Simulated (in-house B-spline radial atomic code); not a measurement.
Ionising Np33+ with different functionals

Computed with a B-spline radial code for spherical atoms: scalar-relativistic (spin-free X2C) Hamiltonian, Fermi nucleus of rms radius 5.74355 fm, spin-polarised at highest spin, spherical fractional occupations for the functionals. The ionisation energy is the difference of two self-consistent energies, [Kr] 4d10 4f14 → [Kr] 4d10 4f13, without Breit or QED terms; ε is the level of the shell that loses the electron (its least bound occupied spin orbital). There is no spin-orbit coupling in this Hamiltonian.

Hybrids are left out here: with spherical fractional occupations of an open shell their exact exchange keeps a self-interaction that integer-occupation calculations don't have.

| method | rung | ΔSCF (eV) | -ε(4f) (eV) |
| --- | --- | --- | --- |
| LDA PW92 | LDA | 1366.86 | 1335.05 |
| PBE | GGA | 1366.57 | 1334.78 |
| BLYP | GGA | 1366.11 | 1334.32 |
| BP86 | GGA | 1366.69 | 1334.88 |

Question: How do they compare with the NIST value?

Answer: NIST lists 1280 eV ± 60 (tabulated theory, ground level to ground level). Errors run from +86.11 to +86.86 eV; all lie within about twice that uncertainty, so the table can't rank the methods.

Cost: 4 timed runs behind this took 0.2 to 0.29 s of wall time each, on one thread (processor not recorded).
